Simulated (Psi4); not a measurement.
CuF (SMILES [F][Cu]), singlet, at a GFN2-xTB geometry (such geometries of metal compounds can be far from the true shape); Psi4 with HF/aug-cc-pVDZ.

A correct input:

Psi4 was given this input:
```
memory 2 GB

molecule {
0 1
  Cu   -0.00000000   -0.00000000   -0.40615773
  F     0.00000000    0.00000000    1.30873047
}

set basis aug-cc-pvdz

energy('scf')
print_variables()
```

It converges to -1738.42757 Eh.

Edit:
```diff
 molecule {
-0 1
+0 3
 set basis aug-cc-pvdz
+set reference uhf
```

Q: What does the program do after this edit?

A: The multiplicity was typed as 3. The run ends without an error and gives nearly the same energy, 47.8 µEh from the correct input's -1738.42757 Eh. It is a different state, though: a triplet, with ⟨S²⟩ = 2.00 and a dipole of 1.06 in place of 2.40 e·bohr. The near match is an accident of Hartree–Fock; real CuF has a singlet ground state well below the triplet.

Edit:
```diff
 0 1
-  Cu   -0.00000000   -0.00000000   -0.40615773
+Cu   -0,00000000   -0.00000000   -0.40615773
```

Q: What does the program do after this edit?

A: A coordinate of atom 1 has a decimal comma. The program stops before any SCF cycle: `qcelemental.exceptions.MoleculeFormatError: Unprocessable Molecule remnants under [psi4, xyz, xyz+, psi4+]:`.

Edit:
```diff
 0 1
-  Cu   -0.00000000   -0.00000000   -0.40615773
-  F     0.00000000    0.00000000    1.30873047
+Cu   -0.00000000   -0.00000000   -0.76752687
+F     0.00000000    0.00000000    2.47314216
 }
```

Q: What does the program do after this edit?

A: Coordinates in bohr were typed where the program reads ångström. The run ends without an error, but with the wrong result: -1738.32471 Eh against -1738.42757 Eh for the correct input (64.5 kcal/mol). Signs: nuclear repulsion 42.62 Eh in place of 80.54 Eh.

Edit:
```diff
-}
```

Q: What happens when this is run?

A: The molecule block isn't closed. The program stops before any SCF cycle: `SyntaxError: '{' was never closed`.
